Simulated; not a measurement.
Reactions of C2H10N2Si, SMILES `C[SiH](N)CN`.

Computed with an electronic-structure code on PBE0-D4/def2-TZVP structures; ΔE is electronic, products minus reactants. CBS: MP2 limit from def2 TZ/QZ plus the TZ coupled-cluster correction, frozen cores. This one scheme is used for every species. DFT in def2-TZVPP. B3LYP here is the variant with VWN-RPA as its local correlation; programs differ in this. One conformer a species, not always the lowest.

```json
{"reaction": "`C[SiH](N)CN` + `N#CN` → `C[SiH](N)NC#N` + CH₃NH₂", "PBE-D4 (eV)": "-0.81", "CCSD/CBS(def2) (eV)": "-0.92", "B3LYP-D4 (eV)": "-0.91"}
{"reaction": "`C[SiH](N)CN` + NH₃ → `NCN` + `C[SiH2]N`", "PBE-D4 (eV)": "0.54", "CCSD/CBS(def2) (eV)": "0.54", "B3LYP-D4 (eV)": "0.53"}
{"reaction": "`C[SiH](N)CN` + `Sc1ccccc1` → `CSc1ccccc1` + `NC[SiH2]N`", "PBE-D4 (eV)": "0.48", "CCSD/CBS(def2) (eV)": "0.52", "B3LYP-D4 (eV)": "0.49"}
{"reaction": "`C[SiH](N)CN` + H₂S → `C[SiH](N)S` + CH₃NH₂", "PBE-D4 (eV)": "-0.77", "CCSD/CBS(def2) (eV)": "-0.78", "B3LYP-D4 (eV)": "-0.77"}
{"reaction": "`C[SiH](N)CN` + `O[SiH3]` → `C[SiH](N)O[SiH3]` + CH₃NH₂", "PBE-D4 (eV)": "-1.30", "CCSD/CBS(def2) (eV)": "-1.47", "B3LYP-D4 (eV)": "-1.47"}
{"reaction": "`C[SiH](N)CN` + `BC` → `BCCN` + `C[SiH2]N`", "PBE-D4 (eV)": "0.41", "CCSD/CBS(def2) (eV)": "0.37", "B3LYP-D4 (eV)": "0.42"}
```

(1) Give the CCSD(T)/CBS values in the same order. (Estimate.)

Largest T1 diagnostic: 0.014, for `N#CN`.

## Answers

(1) The calculation gave: -0.91, 0.56, 0.50, -0.78, -1.44, 0.38 eV.

Wall-clock times of runs on species here (3 to 16 atoms): PBE-D4/def2-TZVPP single point (16 runs), 0.2 to 10 s each on 2 to 4 threads, plus one NVIDIA H100 GPU for 3 of the runs; PBE0-D4/def2-TZVP vibrational analysis (10 runs), 2.9 s to 2.8 min each on 2 to 4 threads, plus one NVIDIA H100 GPU for one of the runs. They ran on various AMD EPYC, Arm Neoverse and Intel Xeon processors (where recorded). Some hosts and some GPUs were shared with other jobs. The program was a development build.
